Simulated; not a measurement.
Reactions of `[CH3][GaH2]`.

Isolated molecules relaxed with PBE0-D4/def2-TZVP; ΔE leaves out vibrations. CCSD(T)/CBS adds triple-zeta CCSD(T) − MP2 to the extrapolated MP2 energy (def2 sets, frozen cores). This one scheme is used for every species, atoms too. DFT in def2-TZVPP. B3LYP here is the variant with VWN-RPA as its local correlation; programs differ in this. Open shells (•) are unrestricted, without spin–orbit coupling. Spin–orbit coupling would lower the free atoms: a little for C; clearly for Ga. def2 core potentials past Kr. For Ga, I, Sb, Sn outer-core shells are correlated without core-valence functions, so the limit isn't a true one: a few kJ/mol of doubt a bond, and 10 to 20 or more in all where bonds break to atoms. Scalar relativity is left out up to krypton. Each species was taken in one conformer, which may not be the lowest.

| reaction | CCSD(T)/CBS(def2) (kJ/mol) |
| --- | --- |
| `[CH3][GaH2]` → C• + Ga• + 5 H• | 2105 |
| `[CH3][GaH2]` + NH₃ → `[NH2][GaH2]` + CH₄ | ? |
| `[CH3][GaH2]` + HI → `[GaH2][I]` + CH₄ | ? |
| `[CH3][GaH2]` + `[F][Sn][SH]` → `C[S][Sn][F]` + `[GaH3]` | 51 |
| `[CH3][GaH2]` + `[CH3][SbH][OH]` → `[CH3][Sb]([OH])[GaH2]` + CH₄ | ? |
| `[CH3][GaH2]` → `[CH3]`• + `[GaH2]`• | 348 |
| `[CH3][GaH2]` + `N#CO` → `COC#N` + `[GaH3]` | 78 |
| `[CH3][GaH2]` + PH₃ → `[PH2][GaH2]` + CH₄ | -65 |
| `[CH3][GaH2]` + `[OH][SbH2]` → `[GaH2][O][SbH2]` + CH₄ | -96 |
| `[CH3][GaH2]` → `[CH2]` (triplet) + `[GaH3]` | 474 |

**Question.** Fill in the missing values. (Estimate.)

**Answer.** The program gave: `[CH3][GaH2]` + NH₃ → `[NH2][GaH2]` + CH₄: -71.5 kJ/mol; `[CH3][GaH2]` + HI → `[GaH2][I]` + CH₄: -159.1 kJ/mol; `[CH3][GaH2]` + `[CH3][SbH][OH]` → `[CH3][Sb]([OH])[GaH2]` + CH₄: -65.3 kJ/mol.

Largest T1 diagnostic: 0.016, for `[F][Sn][SH]`.

Wall-clock times of runs on species here (2 to 10 atoms): PBE0-D4/def2-TZVPP single point (20 runs), 0.25 to 3.9 s each; CCSD(T)/def2-TZVPP single point (20 runs), 0.55 s to 4.4 min each; PBE0-D4/def2-TZVP relaxation (20 runs), 0.85 s to 2 min each; PBE0-D4/def2-TZVP vibrational analysis (19 runs), 1.7 s to 2.4 min each. They ran on 2 to 4 threads of various AMD EPYC, Arm Neoverse and Intel Xeon processors (where recorded). Some hosts were shared with other jobs. The program was a development build.
